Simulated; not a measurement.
Species: Tc+. Configuration: [Kr] 4d4.5 5s1 5d0.5 (fractional occupations, a model configuration).

All-electron calculation, Dirac Kohn-Sham, PBE, spin-unpolarised, spherical densities, finite nucleus; open shells fill j = l - 1/2 first; Fermi nuclear charge, rms radius 4.4112 fm. Program: a radial shooting solver on a logarithmic mesh with Libxc functionals.

Energy parts (hartree):
part                        energy
total                  -4285.69848
kinetic                 4451.75854
electron-nucleus      -10339.26123
Hartree                 1729.92411
exchange-correlation    -128.11990

Orbitals (lengths in bohr, moments of r in powers of bohr; r(max) is where P^2 peaks):
1s1/2: occ. 2; eigenvalue (hartree) -766.9184; r(max) 0.02228
2s1/2: occ. 2; eigenvalue (hartree) -109.7545; r(max) 0.1263
2p1/2: occ. 2; eigenvalue (hartree) -101.2396; r(max) 0.09814
2p3/2: occ. 4; eigenvalue (hartree) -96.89390; r(max) 0.1020
3s1/2: occ. 2; eigenvalue (hartree) -19.46524; r(max) 0.3725
3p1/2: occ. 2; eigenvalue (hartree) -16.19291; r(max) 0.3595
3p3/2: occ. 4; eigenvalue (hartree) -15.46618; r(max) 0.3689
3d3/2: occ. 4; eigenvalue (hartree) -9.67849; r(max) 0.3099
3d5/2: occ. 6; eigenvalue (hartree) -9.53880; r(max) 0.3126
4s1/2: occ. 2; eigenvalue (hartree) -3.10975; r(max) 0.9492
4p1/2: occ. 2; eigenvalue (hartree) -2.15215; r(max) 1.006
4p3/2: occ. 4; eigenvalue (hartree) -2.04313; r(max) 1.030
4d3/2: occ. 4; eigenvalue (hartree) -0.64158; r(max) 1.250
4d5/2: occ. 0.5; eigenvalue (hartree) -0.63010; r(max) 1.261
5s1/2: occ. 1; eigenvalue (hartree) -0.48928; r(max) 2.548
5p1/2: occ. 0; eigenvalue (hartree) -0.31461; r(max) 3.060
5p3/2: occ. 0; eigenvalue (hartree) -0.30484; r(max) 3.140
5d3/2: occ. 0.5; eigenvalue (hartree) -0.12636; r(max) 5.601
5d5/2: occ. 0; eigenvalue (hartree) -0.12573; r(max) 5.640
6s1/2: occ. 0; eigenvalue (hartree) -0.15469; r(max) 6.561

The highest occupied level is 5d3/2 at -3.439 eV. The configuration is held as typed, so some empty levels lie below it. Summed over all electrons, <r^2> = 62.68 bohr^2, which gives a Langevin (diamagnetic) susceptibility term of -49.6 x 10^-6 cm^3/mol. The electron density at the nucleus is 1.002e+05 e/bohr^3.

Run time: the calculation behind this needed 0.14 s (wall time) on one thread (processor not recorded).
